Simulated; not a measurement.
## A basis-limit estimate, worked out

An elementary step of CH₅BF₂S, singlet (BHSF₂ ([F][B]([F])[SH]) + CH₄ → CH₃BF₂ ([CH3][B]([F])[F]) + H₂S; bonds formed: B1–C6, S2–H5; bonds broken: B1–S2, H5–C6). “Start” is the structure reached by relaxing down from the saddle towards the reactants; PBE0-D4/def2-TZVP structures. The saddle:

B1  (0.145, -0.712, -0.389)
S2  (1.195, 0.687, -1.517)
F3  (-0.704, -1.335, -1.228)
F4  (1.010, -1.452, 0.329)
H5  (0.087, 0.724, -0.289)
C6  (-0.798, 0.272, 0.723)
H7  (2.191, 0.775, -0.621)
H8  (-1.262, -0.632, 1.129)
H9  (-0.264, 0.771, 1.532)
H10  (-1.599, 0.901, 0.331)
(Å)

Basis: def2-TZVPP and def2-QZVPP; cores frozen in the correlated methods.

Energies in eV:

| quantity | saddle | start |
| --- | --- | --- |
| Hartree–Fock, triple zeta (X = 3) | -18015.15801 | -18018.29865 |
| Hartree–Fock, quadruple zeta (X = 4) | -18015.78599 | -18018.93307 |
| MP2 correlation, X = 3 | -27.20937 | -26.25604 |
| MP2 correlation, X = 4 | -29.48116 | -28.50500 |
| CCSD(T) correlation, X = 3 | -29.11879 | -28.26643 |

Task: Work out the barrier at the basis limit: extrapolate Hartree–Fock as E(X) = E∞ + A exp(−7.88 √X) and the MP2 correlation as E(X) = E∞ + B X^−2.97 (the exponents that Neese and Valeev fitted for def2-TZVPP and QZVPP), then add CCSD(T) − MP2 in triple zeta.

Result: Each step is linear, so take the differences first (saddle − start): Hartree–Fock 3.14064 (X = 3) and 3.14708 (X = 4); MP2 correlation -0.95333 and -0.97616; CCSD(T) correlation -0.85236.
Two points give E∞ = E(4) + w [E(4) − E(3)], with w = 1/(exp(7.88 (2 − √3)) − 1) = 0.1377 for Hartree–Fock and w = 1/((4/3)^2.97 − 1) = 0.7407 for the correlation.
Hartree–Fock: 3.14708 + 0.1377 × 0.00644 = 3.1480 eV.
MP2 correlation: -0.97616 + 0.7407 × (-0.02283) = -0.9931 eV.
CCSD(T) − MP2: -0.85236 − (-0.95333) = 0.1010 eV.
Sum: 3.1480 + (-0.9931) + 0.1010 = 2.2559 eV, or 52.02 kcal/mol. Plain CCSD(T) in triple zeta gives 2.2883 eV, so the larger basis shifts the result by -0.0324 eV.

No T1 diagnostic of these runs exceeds 0.012.

Labels in which every atom is bracketed show which atoms are joined, not bond orders.

For scale, one of the runs: CCSD(T)/def2-TZVPP, 236 basis functions, launched by `dft run in.yaml --threads 4 --pin off --events-out ev --progress --plain --max-ram 9574MiB`. The run took 2.5 min on 4 CPU threads of an Intel Xeon (shared host), with 4.6 GiB of host memory at its peak.
